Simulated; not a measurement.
The numbers below are computed, except where a source is named.
All-electron atom: the titanium ion Ti4+ in [Ar].

Level of theory: scalar-relativistic Kohn-Sham, PBE, spin-unpolarised, spherical densities, point nucleus (a radial shooting solver on a logarithmic mesh with Libxc functionals).

Energy parts (eV):
total: -23135.520
kinetic: 23333.861
electron-nucleus: -54034.094
Hartree: 8666.097
exchange-correlation: -1101.384

Orbitals (lengths in bohr, moments of r in powers of bohr; <r^-3> diverges for s and p1/2):
1s: occ. 2; eigenvalue (eV) -4922.981
2s: occ. 2; eigenvalue (eV) -592.5695
2p: occ. 6; eigenvalue (eV) -499.7740; <r^-3> 264.4
3s: occ. 2; eigenvalue (eV) -113.9319
3p: occ. 6; eigenvalue (eV) -89.4131; <r^-3> 33.83
3d: occ. 0; eigenvalue (eV) -52.2652; <r^-3> 3.036
4s: occ. 0; eigenvalue (eV) -37.2489

The highest occupied level is 3p at -89.413 eV. For comparison, the ionisation energy in NIST's Atomic Spectra Database is 99.30 eV (measured). In exact Kohn-Sham theory the highest level is minus the ionisation energy, but local and semilocal functionals leave it too shallow, through self-interaction and a potential that decays too fast; potentials with the right tail come closer. Summed over all electrons, <r^2> = 10.43 bohr^2, which gives a Langevin (diamagnetic) susceptibility term of -8.26 x 10^-6 cm^3/mol. The density falls to 0.001 e/bohr^3 at r = 2.52 bohr.

Cost: the calculation behind this took 0.08 s of wall time on one thread (processor not recorded).
